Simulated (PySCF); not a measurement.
C8H5F3.
Z-matrix (Å and degrees, PBE0-D3(BJ)/def2-SVP geometry), rows numbered from 1:
```
C 
C   1  1.3464
C   2  1.4697  1  126.56
C   3  1.3514  2  108.29  1   179.79
C   4  1.4771  3  108.61  2     0.05
C   5  1.4418  4  127.08  3  -179.82
F   6  1.3368  5  116.03  4  -179.66
C   6  1.3430  5  127.72  4     0.99
F   8  1.3107  6  124.25  5    -0.84
F   8  1.3055  6  123.61  5   179.31
C   5  1.3646  4  108.80  3    -0.01
H   1  1.0931  2  121.28  3  -179.91
H   1  1.0930  2  121.18  3     0.04
H   3  1.0895  2  124.69  1    -0.04
H   4  1.0884  3  126.69  2  -179.91
H  11  1.0883  2  125.53  1     0.38
```

Level: B3LYP/def2-SVPD in PySCF, non-relativistic, on one gas-phase PBE0-D3(BJ)/def2-SVP geometry that isn't relaxed in the solvent. The solvent is an IEF-PCM continuum (van der Waals radii × 1.2), and excitations are vertical TDDFT with non-equilibrium linear response and a frozen core. Only the electrostatic response of the medium enters.

```
run  E − E(gas) (kJ/mol)  HOMO (eV)  HOMO–LUMO gap (eV)  dipole (D)  lowest singlet (eV)  static polarisability (au)
gas                 0.00      -6.19                3.63        2.28                 3.07                       109.6
  P               -13.44      -6.13                3.70        3.03                 3.12                       157.4
  Q                -5.02      -6.14                3.66        2.58                 3.06                       125.9
```

Task: The runs were made in cyclohexane and water. Which run belongs to which solvent?

Result: P = water, Q = cyclohexane. The dielectric constants are 2.017 (cyclohexane), 78.36 (water), and the energy falls further as ε rises. The optical constants n² used for the excitations are 2.04, 1.78 in the same order. In this model the ground state sees the solvent through ε alone.

Task: How constant is the ratio of the lowering to (ε − 1)/(2ε + 1)?

Result: 
| solvent | (ε − 1)/(2ε + 1) | E − E(gas) (kJ/mol) | ratio (kJ/mol) | polarisation term (kJ/mol) |
| --- | --- | --- | --- | --- |
| cyclohexane | 0.202 | -5.02 | -24.9 | -5.29 |
| water | 0.490 | -13.44 | -27.4 | -15.39 |

The ratio changes by +10.3 % in size from cyclohexane to water. The polarisation term is half the interaction of the solute with the induced surface charges.

Run times: 3 timed runs behind this (TDDFT B3LYP/def2-SVPD; inputs of 16 atoms) needed 1.9 to 2.6 min of wall time each, on one thread of Arm Neoverse N1. The hosts were shared, so the times are rough.
